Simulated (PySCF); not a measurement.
Compound: AlMe2(k2-BH4), C2H10AlB.
Z-matrix (Å and degrees, PBE0-D3(BJ)/def2-SVP geometry), rows numbered from 1:
```
Al
C   1  1.9471
H   2  1.1036  1  110.73
H   2  1.1011  1  112.21  3  -120.23
H   2  1.1029  1  111.65  3   118.51
C   1  1.9475  2  127.10  3   -62.79
H   6  1.1009  1  112.51  2   177.22
H   6  1.1032  1  110.86  2    56.39
H   6  1.1032  1  111.12  2   -61.89
B   1  2.1853  2  116.18  3   116.43
H  10  1.2093  1  119.77  2     0.86
H  10  1.2093  1  120.24  2  -179.23
H  10  1.2833  1   54.38  2   -89.43
H  10  1.2839  1   54.33 13  -179.51
```

Computed at PBE0/pcSseg-1 (pcSseg-2 on Al) (PySCF, non-relativistic), with Q(27Al) = 0.1466 b, Q(11B) = 0.04059 b: Al1, 27Al (I = 5/2): χzz = 35.36 MHz, η = 0.911; B10, 11B (I = 3/2): χzz = -1.927 MHz, η = 0.721.

Question: Where would the pure quadrupole (NQR) lines of 27Al at Al1 fall for the rigid, isolated species?

Answer: From the eigenvalues of H = χ/[4I(2I − 1)] × [3Iz² − I(I + 1) + η(Ix² − Iy²)], steps between neighbouring levels, labelled as for η = 0: ±1/2↔±3/2 8.818 MHz, ±3/2↔±5/2 9.489 MHz (aluminium bonded to B, 2 C and 2 H).

Question: Find the zero-field quadrupole resonance frequencies of 11B at B10.

Answer: From ν = (|χ|/2)√(1 + η²/3): ν = 1.044 MHz (boron bonded to Al and 4 H).

In a crystal, neighbours and librations shift these lines. The small basis limits the accuracy of the gradients.

Cost: the PBE0/pcSseg-1 Al:pcSseg-2 NMR shielding run behind this (14 atoms in its input) needed 16 s of wall time on one thread of Arm Neoverse V1, with a peak memory of 0.7 GiB. The host was shared with other jobs.
